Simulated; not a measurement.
## Reading a saddle point

A first-order saddle point of CH$_{9}$AlOSi, singlet, PBE0-D4/def2-TZVP, with one imaginary mode of 296i cm⁻¹:

```
13
angstrom
Al -0.0606 -1.4980 0.5323
C -1.1958 0.2874 0.2229
H -0.5500 -2.4863 -0.6068
H -0.0565 -1.9104 2.0629
Si 0.6443 1.0582 -0.5560
O 1.3946 -0.5409 0.0679
H -0.3362 1.8788 -1.3472
H 1.1035 1.9436 0.5378
H 1.6886 0.9756 -1.6410
H -1.6335 -0.3718 1.0127
H -1.3572 1.2589 0.6950
H -1.8614 0.2075 -0.6349
H 2.2201 -0.8025 -0.3456
```

Computed with an electronic-structure code (basis: def2-TZVPP and def2-QZVPP); correlated methods freeze the cores. Extrapolation: Hartree–Fock as exp(−7.88 √X), correlation as X^−2.97.

(1) Which contacts change along the imaginary mode, and what lies on either side? (Judge from chemistry; the calculation decides.)

(2) Which side is lower, and how far does the saddle lie above each? (To be estimated.)

T1 diagnostic: at most 0.012.

Answers

(1) The calculation gives: The step is CH₅Al ([CH3][AlH2]) + SiH₄O ([OH][SiH3]) → CH₆Si ([CH3][SiH3]) + AlH₃O ([OH][AlH2]), with the molecules in contact on both sides. Shortening one way: Al1–O6, C2–Si5; lengthening the same way: Al1–C2, Si5–O6.
```csv
pair,one side (Å),saddle (Å),other side (Å)
Al1–O6,2.02,1.80,1.70
C2–Si5,3.61,2.14,1.88
Al1–C2,1.97,2.14,3.03
Si5–O6,1.69,1.87,3.93
```

(2) The calculation gives: The side with Al1–C2, Si5–O6 short is lower by 13.6 kJ/mol; the saddle lies 93.2 kJ/mol above it and 79.6 kJ/mol above the other (CCSD(T) at an estimated basis limit (MP2 extrapolated from triple and quadruple zeta, plus CCSD(T) − MP2 in triple zeta); electronic energies).

Ligand swaps between two centres remove the fluorinated layer in thermal atomic layer etching, and scramble precursors in the gas phase.

Labels in which every atom is bracketed show which atoms are joined, not bond orders.

For scale, one of the runs: CCSD(T)/def2-TZVPP, 272 basis functions, launched by `dft run in.yaml --threads 4 --pin off --events-out ev --progress --plain --max-ram 9574MiB`. Hardware: 4 CPU threads of an Intel Xeon, shared host. Wall time 2.7 min; peak host memory 6.8 GiB.
